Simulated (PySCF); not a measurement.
## Ce(NC)3 relaxed at several levels

Computed with PySCF 2.14.0, def2-SVP on the ligands, density fitting, scalar-relativistic core potentials, no spin-orbit coupling, vacuum. Each row is relaxed at its own level from the same template. Distances are means of the shortest metal–ligand contacts, charges and spins Mulliken's; removal energies are rigid, with the ligand's formal charge and no counterpoise, so too large; for an anion taken off a cation in vacuum most of it is the attraction of opposite charges, and multiply charged cations can part far more cheaply with an electron moved from ligand to metal. lcecp potentials hold a fixed number of 4f electrons in the core, out of states, spins and gaps. Ligands: NC cyanide bound by N.

```json
{"level": "PBE0", "basis on the metal": "lcecp-1-SVP with ECP47", "point group": "D3h", "M–NC (Å)": "2.314", "charge on M (e)": "1.48", "removal of one NC (eV)": "8.54", "unstable modes (below −25 cm⁻¹)": "1 (soft)"}
{"level": "r2SCAN", "basis on the metal": "lcecp-1-SVP with ECP47", "point group": "D3h", "M–NC (Å)": "2.324", "charge on M (e)": "1.48", "removal of one NC (eV)": "8.48", "unstable modes (below −25 cm⁻¹)": "not given"}
```

Q: What does the calculation give for TPSS, lcecp-1-SVP with ECP47?

A: point group: D3h, M–NC (Å): 2.328, charge on M (e): 1.41, removal of one NC (eV): 8.48, unstable modes (below −25 cm⁻¹): not given.
```xyz
7

Ce    0.0000    0.0000    0.0000
N     2.3276    0.0000    0.0000
C     3.5250    0.0000    0.0000
N    -1.1638    2.0157    0.0000
C    -1.7625    3.0527    0.0000
N    -1.1638   -2.0157    0.0000
C    -1.7625   -3.0528    0.0000
```

Members with unstable modes aren't minima as they stand: saddle points kept by symmetry or, where the modes are soft, flat surfaces and noise. One start shape was tried for each, so a minimum needn't be the lowest isomer.

Run times: 10 timed runs behind this (inputs of 7 atoms) took 1.5 to 71 s of wall time each (median 33 s), on 2 threads of Arm Neoverse N1 or Arm Neoverse V1. The hosts were shared, so the times are rough.
